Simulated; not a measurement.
**Nudged elastic band run: ClF₃H₄HfOSi**

The input (input.yaml):

```yaml
crystal:
  periodic: [false, false, false]
  atoms:
    - { symbol: Hf, position_ang: [-0.106162, -0.107749, 0.135851] }
    - { symbol: O, position_ang: [-0.97069, -0.13606, 1.862513] }
    - { symbol: Si, position_ang: [-1.653412, -0.238976, 3.366518] }
    - { symbol: H, position_ang: [-2.961369, -0.922916, 3.271277] }
    - { symbol: H, position_ang: [-0.758313, -1.013315, 4.255225] }
    - { symbol: H, position_ang: [-1.842066, 1.119028, 3.920475] }
    - { symbol: F, position_ang: [1.795188, 0.227909, 0.22083] }
    - { symbol: F, position_ang: [-0.77414, 1.464526, -0.705952] }
    - { symbol: F, position_ang: [-0.684945, -1.518249, -1.021676] }
    - { symbol: Cl, position_ang: [1.364918, -2.483006, 1.338564] }
    - { symbol: H, position_ang: [2.419892, -1.75829, 1.209774] }
basis:
  gaussian: { orbitals: def2-SVP }
hamiltonian:
  xc: { name: BHLYP }
  dispersion: d4
neb:
  order_check: false
  images: 5
  f_tol: 0.05
  max_iterations: 60
  final_atoms:
    - { symbol: Hf, position_ang: [0.33273091, -0.3641359, 0.05098973] }
    - { symbol: O, position_ang: [0.02054649, -0.5833239, 2.32022699] }
    - { symbol: Si, position_ang: [-1.478585, -0.48697486, 3.15583988] }
    - { symbol: H, position_ang: [-2.28062966, -1.68103886, 2.85772298] }
    - { symbol: H, position_ang: [-1.10064658, -0.45831393, 4.58314022] }
    - { symbol: H, position_ang: [-2.12659732, 0.76391621, 2.74716105] }
    - { symbol: F, position_ang: [0.34408121, -0.36448371, -1.85379052] }
    - { symbol: F, position_ang: [0.99266301, 1.38398385, 0.42732786] }
    - { symbol: F, position_ang: [-1.57201611, -0.57017414, 0.28665895] }
    - { symbol: Cl, position_ang: [1.92031371, -2.10595252, 0.46178493] }
    - { symbol: H, position_ang: [0.77704033, -0.90060026, 2.81633694] }
  initial_path:
    images:
      - { positions_ang: [[-0.106162, -0.107749, 0.135851], [-0.97069, -0.13606, 1.862513], [-1.653412, -0.238976, 3.366518], [-2.961369, -0.922916, 3.271277], [-0.758313, -1.013315, 4.255225], [-1.842066, 1.119028, 3.920475], [1.795188, 0.227909, 0.22083], [-0.77414, 1.464526, -0.705952], [-0.684945, -1.518249, -1.021676], [1.364918, -2.483006, 1.338564], [2.419892, -1.75829, 1.209774]] }
      - { positions_ang: [[-0.04994566, -0.08125563, 0.09308973], [-0.64961687, -0.09232024, 2.05048945], [-1.55629239, -0.27912122, 3.36259468], [-2.73778775, -1.0052762, 3.03824746], [-0.82431592, -1.04193355, 4.35224749], [-1.90075066, 1.04015218, 3.86486525], [1.84574873, 0.12023746, -0.05174425], [-0.78190008, 1.51312457, -0.70156131], [-0.75760112, -1.55191016, -0.90263429], [1.38801787, -2.42235019, 1.21199812], [1.85334484, -1.56644501, 1.53580666]] }
      - { positions_ang: [[0.00627068, -0.05476227, 0.05032847], [-0.32854373, -0.04858048, 2.23846591], [-1.45917278, -0.31926643, 3.35867137], [-2.51420649, -1.08763639, 2.80521792], [-0.89031885, -1.0705521, 4.44926999], [-1.95943533, 0.96127635, 3.8092555], [1.89630946, 0.01256592, -0.3243185], [-0.78966015, 1.56172313, -0.69717062], [-0.83025723, -1.58557133, -0.78359258], [1.41111773, -2.36169439, 1.08543223], [1.28679768, -1.37460003, 1.86183932]] }
      - { positions_ang: [[0.06248703, -0.0282689, 0.0075672], [-0.0074706, -0.00484071, 2.42644236], [-1.36205317, -0.35941165, 3.35474805], [-2.29062524, -1.16999659, 2.57218838], [-0.95632177, -1.09917066, 4.54629248], [-2.01811999, 0.88240053, 3.75364574], [1.94687019, -0.09510561, -0.59689275], [-0.79742023, 1.6103217, -0.69277993], [-0.90291335, -1.61923249, -0.66455088], [1.4342176, -2.30103858, 0.95886635], [0.72025052, -1.18275504, 2.18787199]] }
      - { positions_ang: [[0.15256832, -0.14022456, 0.02204138], [0.00186843, -0.19766844, 2.39103724], [-1.40089711, -0.40193272, 3.28844533], [-2.28729338, -1.34034401, 2.66736658], [-1.00443004, -0.88555175, 4.55857506], [-2.0542791, 0.84290576, 3.41815085], [1.4126072, -0.18489831, -1.01585868], [-0.20072581, 1.53487575, -0.31941066], [-1.1259476, -1.26954637, -0.34748094], [1.59624964, -2.2360099, 0.79317254], [0.73918046, -1.08870344, 2.3973603]] }
      - { positions_ang: [[0.24264961, -0.25218023, 0.03651555], [0.01120746, -0.39049617, 2.35563211], [-1.43974106, -0.44445379, 3.2221426], [-2.28396152, -1.51069144, 2.76254478], [-1.05253831, -0.67193284, 4.57085764], [-2.09043821, 0.80341098, 3.08265595], [0.87834421, -0.27469101, -1.4348246], [0.3959686, 1.4594298, 0.0539586], [-1.34898185, -0.91986026, -0.030411], [1.75828167, -2.17098121, 0.62747874], [0.75811039, -0.99465185, 2.60684862]] }
      - { positions_ang: [[0.33273091, -0.3641359, 0.05098973], [0.02054649, -0.5833239, 2.32022699], [-1.478585, -0.48697486, 3.15583988], [-2.28062966, -1.68103886, 2.85772298], [-1.10064658, -0.45831393, 4.58314022], [-2.12659732, 0.76391621, 2.74716105], [0.34408121, -0.36448371, -1.85379052], [0.99266301, 1.38398385, 0.42732786], [-1.57201611, -0.57017414, 0.28665895], [1.92031371, -2.10595252, 0.46178493], [0.77704033, -0.90060026, 2.81633694]] }
```

Run as:

```bash
$ dft run input.yaml --threads 4 --pin off --max-ram 5120MiB --backend cpu --events-out ev --progress --plain --runs-dir out
```

Output, in part (warnings, iteration lines, the closing report on the highest movable image, with atoms numbered from 0):

```
NEB end point (image 0): max|allowed force component| = 2.718e-2 eV/Å (the criterion of neb.relax_end_points is 1.000e-2)
NEB end point (image 6): max|allowed force component| = 2.459e-3 eV/Å (the criterion of neb.relax_end_points is 1.000e-2)
NEB iter   1: max|band force component| = 1.702e1 eV/Å  barrier→ = 3.7930 eV  barrier← = 4.5400 eV  Δτ_max = 0.2000 Å  (199 SCF iters)
NEB iter   2: max|band force component| = 4.202e0 eV/Å  barrier→ = 0.9122 eV  barrier← = 1.6592 eV  Δτ_max = 0.1981 Å  (173 SCF iters)
NEB iter   3: max|band force component| = 2.068e0 eV/Å  barrier→ = 0.5259 eV  barrier← = 1.2729 eV  Δτ_max = 0.2000 Å  (174 SCF iters)
NEB iter   4: max|band force component| = 7.093e-1 eV/Å  barrier→ = 0.3336 eV  barrier← = 1.0806 eV  Δτ_max = 0.2000 Å  (167 SCF iters)
NEB iter   5: max|band force component| = 1.496e0 eV/Å  barrier→ = 0.2458 eV  barrier← = 0.9928 eV  Δτ_max = 0.1019 Å  (163 SCF iters)
NEB iter   6: max|band force component| = 7.622e-1 eV/Å  barrier→ = 0.1650 eV  barrier← = 0.9120 eV  Δτ_max = 0.1003 Å  (158 SCF iters)
NEB iter   7: max|band force component| = 9.625e-1 eV/Å  barrier→ = 0.1610 eV  barrier← = 0.9080 eV  Δτ_max = 0.0502 Å  (158 SCF iters)
NEB iter   8: max|band force component| = 4.713e-1 eV/Å  barrier→ = 0.1526 eV  barrier← = 0.8996 eV  CI = image 2  Δτ_max = 0.0983 Å  (161 SCF iters)
NEB iter   9: max|band force component| = 3.521e-1 eV/Å  barrier→ = 0.1434 eV  barrier← = 0.8904 eV  CI = image 2  Δτ_max = 0.1006 Å  (161 SCF iters)
NEB iter  10: max|band force component| = 2.644e-1 eV/Å  barrier→ = 0.1441 eV  barrier← = 0.8911 eV  CI = image 2  Δτ_max = 0.1000 Å  (162 SCF iters)
NEB iter  11: max|band force component| = 2.088e-1 eV/Å  barrier→ = 0.1349 eV  barrier← = 0.8819 eV  CI = image 2  Δτ_max = 0.1002 Å  (158 SCF iters)
NEB iter  12: max|band force component| = 1.953e-1 eV/Å  barrier→ = 0.1267 eV  barrier← = 0.8737 eV  CI = image 2  Δτ_max = 0.1003 Å  (159 SCF iters)
NEB iter  13: max|band force component| = 2.692e-1 eV/Å  barrier→ = 0.1241 eV  barrier← = 0.8711 eV  CI = image 2  Δτ_max = 0.0501 Å  (158 SCF iters)
NEB iter  14: max|band force component| = 3.027e-1 eV/Å  barrier→ = 0.1251 eV  barrier← = 0.8721 eV  CI = image 2  Δτ_max = 0.0502 Å  (164 SCF iters)
NEB iter  15: max|band force component| = 3.441e-1 eV/Å  barrier→ = 0.1280 eV  barrier← = 0.8750 eV  CI = image 2  Δτ_max = 0.1004 Å  (166 SCF iters)
NEB iter  16: max|band force component| = 4.532e-1 eV/Å  barrier→ = 0.1435 eV  barrier← = 0.8905 eV  CI = image 2  Δτ_max = 0.2000 Å  (155 SCF iters)
NEB iter  17: max|band force component| = 4.731e-1 eV/Å  barrier→ = 0.1750 eV  barrier← = 0.9220 eV  CI = image 2  Δτ_max = 0.1999 Å  (156 SCF iters)
NEB iter  18: max|band force component| = 5.811e-1 eV/Å  barrier→ = 0.2146 eV  barrier← = 0.9616 eV  CI = image 2  Δτ_max = 0.2000 Å  (157 SCF iters)
NEB iter  19: max|band force component| = 5.918e-1 eV/Å  barrier→ = 0.2700 eV  barrier← = 1.0170 eV  CI = image 2  Δτ_max = 0.1006 Å  (158 SCF iters)
NEB iter  20: max|band force component| = 5.966e-1 eV/Å  barrier→ = 0.3106 eV  barrier← = 1.0576 eV  CI = image 2  Δτ_max = 0.1010 Å  (160 SCF iters)
NEB iter  21: max|band force component| = 5.059e-1 eV/Å  barrier→ = 0.3459 eV  barrier← = 1.0929 eV  CI = image 2  Δτ_max = 0.1005 Å  (158 SCF iters)
NEB iter  22: max|band force component| = 3.797e-1 eV/Å  barrier→ = 0.3161 eV  barrier← = 1.0631 eV  CI = image 2  Δτ_max = 0.1003 Å  (157 SCF iters)
NEB iter  23: max|band force component| = 2.921e-1 eV/Å  barrier→ = 0.2851 eV  barrier← = 1.0321 eV  CI = image 2  Δτ_max = 0.1004 Å  (163 SCF iters)
NEB iter  24: max|band force component| = 1.936e-1 eV/Å  barrier→ = 0.2689 eV  barrier← = 1.0159 eV  CI = image 2  Δτ_max = 0.1036 Å  (165 SCF iters)
NEB iter  25: max|band force component| = 9.294e-2 eV/Å  barrier→ = 0.2552 eV  barrier← = 1.0022 eV  CI = image 2  Δτ_max = 0.0688 Å  (162 SCF iters)
NEB iter  26: max|band force component| = 1.356e-1 eV/Å  barrier→ = 0.2469 eV  barrier← = 0.9939 eV  CI = image 2  Δτ_max = 0.0344 Å  (165 SCF iters)
NEB iter  27: max|band force component| = 1.154e-1 eV/Å  barrier→ = 0.2452 eV  barrier← = 0.9922 eV  CI = image 2  Δτ_max = 0.0345 Å  (168 SCF iters)
NEB iter  28: max|band force component| = 7.827e-2 eV/Å  barrier→ = 0.2440 eV  barrier← = 0.9910 eV  CI = image 2  Δτ_max = 0.0345 Å  (168 SCF iters)
NEB iter  29: max|band force component| = 7.064e-2 eV/Å  barrier→ = 0.2432 eV  barrier← = 0.9902 eV  CI = image 2  Δτ_max = 0.0346 Å  (168 SCF iters)
NEB iter  30: max|band force component| = 1.229e-1 eV/Å  barrier→ = 0.2428 eV  barrier← = 0.9898 eV  CI = image 2  Δτ_max = 0.0173 Å  (169 SCF iters)
NEB iter  31: max|band force component| = 8.225e-2 eV/Å  barrier→ = 0.2428 eV  barrier← = 0.9898 eV  CI = image 2  Δτ_max = 0.0173 Å  (162 SCF iters)
NEB iter  32: max|band force component| = 6.008e-2 eV/Å  barrier→ = 0.2428 eV  barrier← = 0.9898 eV  CI = image 2  Δτ_max = 0.0172 Å  (171 SCF iters)
NEB iter  33: max|band force component| = 2.607e-2 eV/Å  barrier→ = 0.2427 eV  barrier← = 0.9897 eV  CI = image 2  Δτ_max = 0.0000 Å  (297 SCF iters)
Total energy: -31958.82791969 eV, -1174.4652635768 hartree
Atom 0 at     0.116884    -0.318620     0.063088 Å, force    -0.002085     0.003801     0.000615 eV/Å
Atom 1 at    -0.334211    -0.674543     2.032832 Å, force    -0.002945    -0.004079     0.002541 eV/Å
Atom 2 at    -1.374092    -0.248375     3.284038 Å, force     0.000299     0.001567    -0.003192 eV/Å
Atom 3 at    -2.763543    -0.511175     2.862594 Å, force    -0.000359     0.000238     0.000302 eV/Å
Atom 4 at    -1.021185    -1.081389     4.451272 Å, force     0.000109     0.000998     0.000341 eV/Å
Atom 5 at    -1.190421     1.182169     3.595408 Å, force     0.000332     0.000932    -0.000903 eV/Å
Atom 6 at     1.661898     0.706410    -0.370054 Å, force     0.000125     0.000023    -0.000561 eV/Å
Atom 7 at    -1.259794     0.985120    -0.098735 Å, force     0.000956    -0.000157     0.000685 eV/Å
Atom 8 at    -0.405049    -1.583557    -1.260992 Å, force     0.000076    -0.000012     0.001173 eV/Å
Atom 9 at     1.711372    -2.226582     1.259940 Å, force     0.011408    -0.003565    -0.006827 eV/Å
Atom 10 at     0.687041    -1.596557     2.034007 Å, force    -0.007916     0.000254     0.005827 eV/Å
Dipole moment:    -0.193296    -0.083773     0.657066 e Å
```

The run converged. The profile has 2 maxima (images 2, 5) with wells between them (image 4): this band takes more than one step, which may be the mechanism or a detour left from its start path. A vibrational analysis at the climbing image gives one clearly imaginary mode, 602i cm⁻¹: a first-order saddle point. The orbitals stay closed-shell, which can raise the energy where a bond breaks towards radicals; this wasn't checked here.

Final band (atoms are numbered from 1 in the order of the input):

```
image  path coordinate (Å)  energy (kcal/mol)  Cl10–H11 (Å)  O2–H11 (Å)
    0                 0.00                0.0          1.29        3.81
    1                 1.70                1.2          1.28        2.94
    2                 3.40                5.6          1.43        1.38
    3                 5.15              -15.7          2.51        0.96
    4                 6.89              -16.7          2.68        0.96
    5                 8.64              -15.8          2.62        0.96
    6                10.38              -17.2          2.88        0.96
```

Run time: 7.9 min on 4 threads of Arm Neoverse V2, with other jobs on the host, peak memory 0.47 GiB.
